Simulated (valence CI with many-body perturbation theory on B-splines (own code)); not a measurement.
# From CI to CI+MBPT in At⁶³⁺

Calculated by relativistic CI+MBPT: four valence electrons over a frozen Dirac-Fock core [Ar], radial functions for each j: 9 s, 9 p, 10 d, 8 f, 5 g, 3 h, 1 i, with the one-electron correlation potential Σ1, the two-electron term Σ2, the three-electron term Σ3, Breit, model QED; selected CI, second order for the rest (own B-spline code, finite nucleus).

No measured spectrum was set against this ion. As an estimate, large intervals hold to a few tenths of a per cent, small ones and those within an open d or f shell to about a per cent. The list stops below the first excitations out of the core. Only levels of the ground parity were solved; by the run's estimate the other parity begins above the list, which can be wrong where configurations are misplaced.

Each rung adds one term. CI alone is the Dirac-Coulomb CI over the frozen core; QED comes last and gives the full result, which names the levels. Energies are above (3d3/2^4) J=0 on the same rung, in eV.

Levels are named by their leading jj configuration (3d3/2^4 stands for four electrons in 3d with j = 3/2), which in mixed levels can hold well under half, so a name can repeat and another be missing. Letters in brackets count levels of one name in rising energy.

```tsv
Level	CI alone	+ Σ1	+ Σ2	+ Σ3	+ Breit	Full
(3d3/2^3 3d5/2) J=1	131.26	131.64	132.35	132.51	129.48	129.84
(3d3/2^3 3d5/2) J=4	147.46	147.85	148.58	148.57	142.85	143.21
(3d3/2^3 3d5/2) J=2	151.64	152.03	152.34	152.53	148.32	148.68
(3d3/2^3 3d5/2) J=3	155.49	155.88	156.25	156.32	151.95	152.31
(3d3/2^2 3d5/2^2) J=2	272.80	273.56	274.68	274.94	268.71	269.42
(3d3/2^2 3d5/2^2) J=0	273.01	273.78	274.84	274.84	269.25	269.97
(3d3/2^2 3d5/2^2) J=4 [a]	278.04	278.81	280.18	280.32	272.06	272.78
(3d3/2^2 3d5/2^2) J=3 [a]	280.06	280.83	281.94	282.08	274.88	275.60
(3d3/2^2 3d5/2^2) J=5	285.38	286.14	287.56	287.65	278.06	278.78
(3d3/2^2 3d5/2^2) J=6	289.91	290.68	292.28	292.32	280.96	281.68
(3d3/2^2 3d5/2^2) J=1	291.14	291.91	292.53	292.72	286.08	286.80
(3d3/2^2 3d5/2^2) J=3 [b]	294.52	295.29	296.00	296.11	288.22	288.94
(3d3/2^2 3d5/2^2) J=4 [b]	296.56	297.34	298.26	298.23	289.03	289.75
```

How does the ionisation energy move along the ladder, and which term matters most?

CI alone 7064.7, + Σ1 7067.4, + Σ2 7076.6, + Σ3 7076.8, + Breit 7068.4, + QED 7068.8 eV. The largest step is Σ2, 9.2 eV, with Breit about as large (-8.4). NIST lists 7068 ± 19 eV (theoretical).

Timing: the calculation behind this needed 96 s of wall time on one thread of AMD EPYC 7B13 (Zen 3). The host was shared, so the time is rough.
